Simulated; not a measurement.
Results at the PBE0-D4/def2-TZVP geometry: LUMO energy (ωB97M-V/def2-TZVPP) 1.85 eV; LUMO energy (PBE/def2-TZVPP) -0.95 eV; size of the dipole moment (PBE/def2-TZVPP) 0.90 D.

Each molecule was computed in one conformer, which needn't be the lowest.

Task: Which molecule gave them?
A. `FC1=CC=CC1`
B. `C#C[SiH2]CC`
C. `OB[SiH]1C[SiH2]1`
D. `C[C@H]1C[C@@H]1S`

Result: B. The others give `OB[SiH]1C[SiH2]1`: 0.56, -2.14, 1.69; `FC1=CC=CC1`: 1.57, -1.48, 1.02; `C[C@H]1C[C@@H]1S`: 2.45, -0.26, 1.69.

Wall-clock times of runs on species here: PBE0-D4/def2-TZVP relaxation (4 runs), 11 to 23 s each. They ran on 4 threads of various AMD EPYC, Arm Neoverse and Intel Xeon processors. Shared hosts; development build.
